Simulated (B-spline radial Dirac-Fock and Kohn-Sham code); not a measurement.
**How the binding energies of Lr⁴⁷⁺ add up**

System: lawrencium as Lr⁴⁷⁺, configuration 1s2 2s2 2p6 3s2 3p6 3d10 4s2 4p6 4d10 4f10; nuclear rms radius 5.9465 fm (A = 266).

The run's input, task.json:

```json
{"items": [{
  "Z": 103,
  "q": 47,
  "cfg": [[1, 0, 2], [2, 0, 2], [2, 1, 6], [3, 0, 2], [3, 1, 6], [3, 2, 10], [4, 0, 2], [4, 1, 6], [4, 2, 10], [4, 3, 10]],
  "A": 266,
  "rrms": 5.9465,
  "do": ["binding"]
}]}
```

Command: `python xray_run.py task.json out`

Level of theory: multi-electron Dirac-Fock with separately optimised hole states, Breit and Lamb-shift corrections added in first order; a radial B-spline solver. The model has no electron correlation. Energies are counted from the vacuum level.

All terms are in eV, carry their sign (relaxation lowers the binding energy) and add up to the binding energy; ⟨r⟩ is the mean radius of the orbital in the initial state.

```
subshell  −ε (Koopmans)  relaxation    Gaunt  retardation  self-energy  vacuum polarisation  binding energy  ⟨r⟩ (bohr)
       K       156196.9      -90.46  -795.19        77.30      -550.83               164.88        155002.6       0.011
      L1        32321.0      -44.45  -104.66         8.63       -98.22                29.02         32111.3       0.047
      L2        31347.3      -51.08  -173.76        14.68       -15.22                 5.26         31127.2       0.037
      L3        24505.2      -42.49  -102.81        26.14        -9.29                -0.76         24376.0       0.049
      M1         9960.4      -17.83   -23.10         2.09       -23.29                 7.00          9905.3       0.123
      M2         9514.2      -19.52   -36.98         2.54        -4.35                 1.43          9457.4       0.115
      M3         7865.3      -15.61   -21.69         5.71        -2.73                -0.22          7830.7       0.135
      M4         7185.4      -19.05   -16.84         1.78         1.15                -0.26          7152.2       0.116
      M5         6877.6      -17.80   -12.29         1.94         0.41                -0.23          6849.6       0.122
      N1         4039.0       -3.68    -6.91         0.70        -6.89                 2.08          4024.3       0.260
      N2         3829.3       -3.96   -10.63         0.78        -1.26                 0.44          3814.7       0.256
      N3         3341.3       -2.80    -6.05         1.71        -0.81                -0.07          3333.3       0.290
      N4         3015.4       -3.22    -4.30         0.49         0.30                -0.07          3008.5       0.280
      N5         2926.9       -2.87    -3.06         0.55         0.09                -0.06          2921.6       0.289
    N6,7         2506.7       -3.62    -1.13         0.14         0.24                -0.05          2502.2       0.270
```

For the deepest level, K (1s), the Breit terms make up -0.463 % of the binding energy, QED -0.249 % and orbital relaxation -0.058 %.

Spin-orbit splittings: 2p 6751.2 eV, 3p 1626.6 eV, 3d 302.6 eV, 4p 481.4 eV, 4d 86.98 eV.

Going to the tabulated ground configuration of the next ion removes an electron from N6,7 (4f), computed at 2502.2 eV. NIST lists 2380 ± 120 eV as the ionisation energy of this species (theoretical), -122.23 eV from the computed value. Where a p, d or f shell is open in either ion the computed value averages over both j values and all terms, while the table refers to the lowest levels; that difference holds spin-orbit splitting (largest in heavy or highly charged ions), term energies where several electrons share open shells, and correlation, and it can reach 10 % or more.
